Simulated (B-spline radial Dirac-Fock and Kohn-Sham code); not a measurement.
# Magnetic form factor of the 5f shell of Bk⁷⁺

System: Bk⁷⁺ in the configuration [Rn] 5f4.

Calculated with a radial B-spline solver, using Dirac-Fock densities. ⟨j_K⟩ is the integral of the 5f radial density with the spherical Bessel function j_K(4πsr), s = sin θ/λ.

Hund's rules give S = 2, L = 6, J = 4 for 5f4, so g = 0.600, and the dipole approximation is F = ⟨j0⟩ + C₂⟨j2⟩ with C₂ = (2 − g)/g = 2.333.

| s (Å⁻¹) | ⟨j0⟩ | ⟨j2⟩ | ⟨j4⟩ | ⟨j6⟩ | F (dipole) |
| --- | --- | --- | --- | --- | --- |
| 0 | 1.0000 | 0.0000 | 0.0000 | 0.0000 | 1.0000 |
| 0.05 | 0.9786 | 0.0085 | 0.0000 | 0.0000 | 0.9985 |
| 0.1 | 0.9170 | 0.0326 | 0.0004 | 0.0000 | 0.9931 |
| 0.15 | 0.8228 | 0.0680 | 0.0021 | 0.0000 | 0.9814 |
| 0.2 | 0.7065 | 0.1090 | 0.0060 | 0.0002 | 0.9607 |
| 0.25 | 0.5798 | 0.1495 | 0.0129 | 0.0007 | 0.9285 |
| 0.3 | 0.4537 | 0.1843 | 0.0230 | 0.0018 | 0.8836 |
| 0.35 | 0.3368 | 0.2098 | 0.0359 | 0.0039 | 0.8263 |
| 0.4 | 0.2349 | 0.2244 | 0.0508 | 0.0071 | 0.7585 |
| 0.45 | 0.1510 | 0.2280 | 0.0662 | 0.0115 | 0.6831 |
| 0.5 | 0.0857 | 0.2220 | 0.0811 | 0.0172 | 0.6036 |
| 0.6 | 0.0054 | 0.1887 | 0.1049 | 0.0312 | 0.4456 |
| 0.7 | -0.0244 | 0.1416 | 0.1170 | 0.0464 | 0.3061 |
| 0.8 | -0.0248 | 0.0946 | 0.1169 | 0.0597 | 0.1960 |
| 0.9 | -0.0119 | 0.0554 | 0.1072 | 0.0691 | 0.1174 |
| 1 | 0.0039 | 0.0268 | 0.0917 | 0.0738 | 0.0664 |
| 1.1 | 0.0175 | 0.0084 | 0.0738 | 0.0739 | 0.0370 |
| 1.2 | 0.0267 | -0.0016 | 0.0560 | 0.0702 | 0.0230 |
| 1.4 | 0.0323 | -0.0051 | 0.0266 | 0.0559 | 0.0205 |
| 1.6 | 0.0271 | 0.0011 | 0.0085 | 0.0387 | 0.0298 |

Radial moments of the shell: ⟨r²⟩ = 1.175, ⟨r⁴⟩ = 2.283, ⟨r⁶⟩ = 6.827 in powers of bohr.
